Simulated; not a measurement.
A set of 12 reactions (substitution), with CCSD(T)/CBS values in kJ/mol:

| reaction | ΔE |
| --- | --- |
| `CB(C)N` + `[NH2][Hf]([F])([F])[F]` → `C[NH][Hf]([F])([F])[F]` + `CBN` | 83.0 |
| `CC#[C][GeH3]` + `CNCO` → `CN(C)CO` + `C#[C][GeH3]` | 39.9 |
| `OCBO[SiH3]` + `CBO` → `CBOCO` + `BO[SiH3]` | 49.2 |
| `CC=C(C)C` + `[OH][Sn]([F])([F])[F]` → `C[O][Sn]([F])([F])[F]` + `C=C(C)C` | 61.3 |
| `[CH3][GeH]([Cl])[CH]=O` + `[GeH3][SeH]` → `O=C[Se][GeH3]` + `[CH3][GeH2][Cl]` | -28.3 |
| `CBO[SiH2]F` + `N=C(F)Cl` → `C/N=C(/F)Cl` + `BO[SiH2]F` | 75.3 |
| `O=CCBCl` + H–F → `FCBCl` + `C=O` | 101.1 |
| `[Li][c]1ccccc1` + `C[SiH2][NH][GeH3]` → `C[SiH2][N]([GeH3])c1ccccc1` + `[LiH]` | 34.1 |
| `[SiH3]C1N[SiH2]1` + H–F → `FC1N[SiH2]1` + SiH₄ | 78.8 |
| `CC#CC[SiH3]` + `[OH][SbH2]` → `[SiH3]C[O][SbH2]` + `C#CC` | 87.9 |
| `C[CH2][GaH][Cl]` + `[OH][Al]([F])[F]` → `CC[O][Al]([F])[F]` + `[Cl][GaH2]` | 81.1 |
| `N[CH2][GaH][SiH3]` + `BO` → `BOCN` + `[SiH3][GaH2]` | 34.8 |

Program: an electronic-structure code. Geometries: PBE0-D4/def2-TZVP. ΔE: electronic, gas phase. CCSD(T)/CBS is the MP2 limit (def2-TZVPP, def2-QZVPP) plus CCSD(T) − MP2 in def2-TZVPP, frozen cores. This one scheme is used for every species. Functionals use def2-TZVPP. B3LYP here is the variant with VWN-RPA as its local correlation; programs differ in this. def2 core potentials past Kr. For Ga, Ge, Hf, Li, Sb, Se, Sn outer-core shells are correlated without core-valence functions, which leaves a few kJ/mol of doubt a bond. Scalar relativity is left out up to krypton. One conformer a species, not always the lowest.

Problem. Give the mean, mean absolute and largest difference (level minus CCSD(T)/CBS, kJ/mol) for: PBE-D4, r2SCAN-D4, B3LYP-D4, ωB97X-V, B2PLYP, PBE, r2SCAN, MP2/def2-TZVPP, CCSD/def2-TZVPP, HF/def2-QZVPP, MP2/def2-QZVPP, HF/CBS(def2), MP2/CBS(def2), CCSD/CBS(def2). (Estimate.)

Solution. The program gave:
```tsv
level	mean	mean absolute	largest
PBE-D4	-5.1	6.9	-18.2
r2SCAN-D4	-4.3	7.2	-18.5
B3LYP-D4	-7.6	8.6	-21.0
ωB97X-V	-7.0	7.9	-22.7
B2PLYP	-4.1	7.0	-18.8
PBE	-4.1	7.6	-25.2
r2SCAN	-4.0	7.1	-20.3
MP2/def2-TZVPP	1.8	3.6	7.6
CCSD/def2-TZVPP	-2.3	4.3	-9.4
HF/def2-QZVPP	-8.2	16.4	-34.7
MP2/def2-QZVPP	3.3	4.8	10.1
HF/CBS(def2)	-8.3	16.4	-34.7
MP2/CBS(def2)	4.6	6.0	12.5
CCSD/CBS(def2)	0.4	2.1	4.9
```

The largest T1 diagnostic in the set is 0.016, for `[NH2][Hf]([F])([F])[F]` (customary mark 0.02).

CCSD(T)/CBS is a level of theory with its own doubt, and the functionals carry their triple-zeta basis error, so these figures describe this set and don't rank the functionals.

Wall-clock times of runs on species here (2 to 23 atoms): PBE-D4/def2-TZVPP single point (47 runs), 0.2 to 9 s each on 2 to 6 threads, plus one NVIDIA H100 GPU for one of the runs; r2SCAN-D4/def2-TZVPP single point (47 runs), 0.4 to 6 s each on 2 to 6 threads, plus one NVIDIA H100 GPU for one of the runs; MP2/def2-QZVPP single point (38 runs), 4.2 to 45 s each on 2 to 6 threads, plus one NVIDIA H100 GPU for one of the runs; CCSD(T)/def2-TZVPP single point (47 runs), 0.25 s to 13 min each on 2 to 6 threads, plus one NVIDIA H100 GPU for 3 of the runs. They ran on various AMD EPYC, Arm Neoverse and Intel Xeon processors (where recorded). Some hosts and some GPUs were shared, so the times are rough. The program was a development build.
